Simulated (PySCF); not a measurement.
Someone meant to run PySCF with PBE0/def2-SVP on CH₄BeOS (SMILES C[S][Be][OH]), singlet, at a GFN2-xTB geometry (such geometries of metal compounds can be far from the true shape).

The PySCF input:
```python
from pyscf import gto, scf, dft

mol = gto.Mole()
mol.atom = '''
    Be   -0.68539902    0.52469684    0.72285633
    O    -1.72087644    1.31786263    1.13457334
    H    -2.43122540    1.85943895    1.43512233
    S     0.77570092   -0.60211577    0.16503451
    C     0.72326911   -0.54048604   -1.66634484
    H    -0.22858899   -0.91534920   -2.02677321
    H     1.52807703   -1.18371755   -2.00861892
    H     0.88951540    0.47470796   -2.01022549
'''
mol.basis = 'def2-svp'
mol.verbose = 3
mol.build()

mf = dft.RKS(mol)
mf = mf.define_xc_('0.25*HF + 0.75*PBE, PBE', xctype='GGA')
mf.kernel()
```

The log (banner, timings and long lists left out):

```
converged SCF energy = -517.629023345589
```

Q: What went wrong, and how is it mended?

A: The hybrid was given through define_xc_ with an HF term. The run ends without an error, but the exact-exchange term is dropped: -517.62902 Eh against -528.24134 Eh for the correct input. Mend: mf.xc = 'pbe0'.
```diff
 mf = dft.RKS(mol)
-mf = mf.define_xc_('0.25*HF + 0.75*PBE, PBE', xctype='GGA')
+mf.xc = 'pbe0'
 mf.kernel()
```
